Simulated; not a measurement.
Calculated with an electronic-structure code (gas phase, PBE0-D4/def2-TZVP geometries, no zero-point term in ΔE). CBS: MP2 limit from def2 TZ/QZ plus the TZ coupled-cluster correction, frozen cores. This one scheme is used for every species. DFT in def2-TZVPP. HSE06 is defined as in plane-wave codes. One conformer a species, not always the lowest.

Reaction (substitution at a C–C bond): `CC1(O)[SiH2]S1` + H–F → `OC1(F)[SiH2]S1` + CH₄

`CC1(O)[SiH2]S1`:

```xyz
11

C     0.574   -0.129    1.346
C     0.297   -0.187   -0.127
O     1.501   -0.231   -0.810
Si   -1.260    0.504   -0.876
S    -0.946   -1.549   -0.627
H     1.153   -1.003    1.655
H    -0.350   -0.098    1.922
H     1.161    0.767    1.567
H     1.332   -0.316   -1.753
H    -2.283    1.185   -0.047
H    -1.179    1.058   -2.249
```

H–F:

Z-matrix (Å, degrees):
```
F
H 1 0.920
```

`OC1(F)[SiH2]S1`:

Cartesian coordinates in Å:
```
O -0.713 1.302 0.784
C -0.560 0.073 0.239
F -1.773 -0.498 -0.018
Si 0.909 -0.355 -0.807
S 0.579 -1.130 1.121
H -1.141 1.221 1.646
H 0.716 -1.256 -1.964
H 1.983 0.643 -1.001
```

CH₄:

Z-matrix (Å, degrees):
```
C
H 1 1.090
H 1 1.090 2 109.5
H 1 1.090 2 109.5 3 -120.0
H 1 1.090 2 109.5 3 120.0
```

Question: Is it downhill or uphill in electronic energy at CCSD(T)/CBS, and by how much? (Estimate.)

Answer: The calculation gave: Uphill: ΔE = +36.8 kJ/mol.

Question: What do these levels give: LDA (SPW92), r2SCAN0-D4, BHLYP-D4, ωB97M-V, PBE-QIDH, BLYP, HSE06, BHLYP, CCSD(T)/def2-SVP, CCSD/def2-TZVPP, SCS-MP2/def2-QZVPP, CCSD/CBS(def2)? (An estimate is asked.)

Answer: The calculation gave: LDA (SPW92) 18.5, r2SCAN0-D4 21.3, BHLYP-D4 19.4, ωB97M-V 18.4, PBE-QIDH 31.1, BLYP 1.9, HSE06 19.2, BHLYP 12.0, CCSD(T)/def2-SVP 17.6, CCSD/def2-TZVPP 29.8, SCS-MP2/def2-QZVPP 37.9, CCSD/CBS(def2) 34.7 kJ/mol.

Largest T1 diagnostic among the species: 0.014.

At CCSD(T), def2-SVP lies −19.2 kJ/mol from the extrapolated value and def2-TZVPP −4.8 kJ/mol. Leaving LDA and LC-ωPBE aside and taking each functional with its dispersion term where it has one, the values, not all of them listed here, spread over 17.8 kJ/mol, from CAM-B3LYP-D4 to PBE-QIDH. LDA lies +5.5 kJ/mol from PBE without D4.

Wall-clock times of runs on species here (2 to 11 atoms): PBE0-D4/def2-TZVPP single point (4 runs), 0.15 to 4.6 s each; CCSD(T)/def2-SVP single point (4 runs), 0.15 to 5.5 s each; r2SCAN0-D4/def2-TZVPP single point (4 runs), 0.45 to 8 s each; B97M-V/def2-TZVPP single point (4 runs), 0.45 to 13 s each; PBE0-D4/def2-TZVP relaxation (4 runs), 0.76 to 48 s each; PBE0-D4/def2-TZVP vibrational analysis (4 runs), 1.2 s to 3 min each. They ran on 2 to 4 threads of Arm Neoverse V1 or Arm Neoverse V2 (where recorded). Some hosts were shared with other jobs. The program was a development build.
